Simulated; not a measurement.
Final energies of [BBr3]+ in kcal/mol relative to the state "doublet", each level at its own relaxed geometry (unnamed code in def2-TZVP; the program runs unrestricted). An optimiser finds the nearest stationary point, so a lower structure may exist.

The multiplicity alone is fixed; the levels may sit in different spatial states of the open shells.

The structure taken as zero, at PBE0/def2-TZVP:

```xyz
4

B      0.0000    -0.0004     0.0002
Br    -1.5128    -1.1040    -0.1131
Br     0.0114     1.6659    -0.8622
Br     1.5015    -0.5614     0.9750
```
Charge +1, spin multiplicity 2.

| state | ends at PBE0 as | PBE | r2SCAN | B3LYP (VWN5) | PBE0 |
|---|---|---|---|---|---|
| doublet | bonds of the start, trigonal planar (D3h) | 0.0 | 0.0 | 0.0 | 0.0 |
| quartet | bonds of the start, pyramidal, angles summing to 302° (Cs) | 86.4 | 84.9 | 87.0 | 84.4 |
